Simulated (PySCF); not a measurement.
PySCF was given this input for the methanethiol cation, with one C–H bond (C1–H3) stretched to 2.2 times its length:
```python
from pyscf import gto, scf, dft

mol = gto.M(
    atom='''
C    -1.02943993   -0.44430689    0.04872881
S     0.55907768    0.33245669   -0.03583469
H    -1.26531368   -1.66567906    2.11255090
H    -1.80491537    0.31648919   -0.02717459
H    -1.14183024   -1.17864672   -0.75616545
H     1.31479765   -0.79183217    0.07749249
''',
    basis='def2-svp',
    charge=1,
    spin=1,
    verbose=4,
)

mf = dft.UKS(mol)
mf.xc = 'pbe0'
mf.kernel()
mo_i, mo_e, stable_i, stable_e = mf.stability(internal=True, external=False, return_status=True, nroots=6, tol=1e-6)
print('internally stable:', stable_i, ' externally stable:', stable_e)
if not stable_i:
    umf = mf.copy()
    umf.scf_summary = {}
    umf.kernel(umf.make_rdm1(mo_i, mf.mo_occ))
```

Q: What is the computed Mulliken (on the basis functions themselves) charges in atom order (PySCF with PBE0/def2-SVP)?

A: C1 -0.12, S2 0.34, H3 0.17, H4 0.21, H5 0.21, H6 0.19

Q: What is the computed number of basis functions (PBE0/def2-SVP)?

A: 52

The charges belong to the state on which the SCF converged, which is internally stable but isn't shown to be the lowest. It is somewhat spin-contaminated (⟨S²⟩ = 0.86, against 0.75 for a pure doublet).

Q: Roughly what does it cost on one core?

A: very roughly 30 core-seconds.
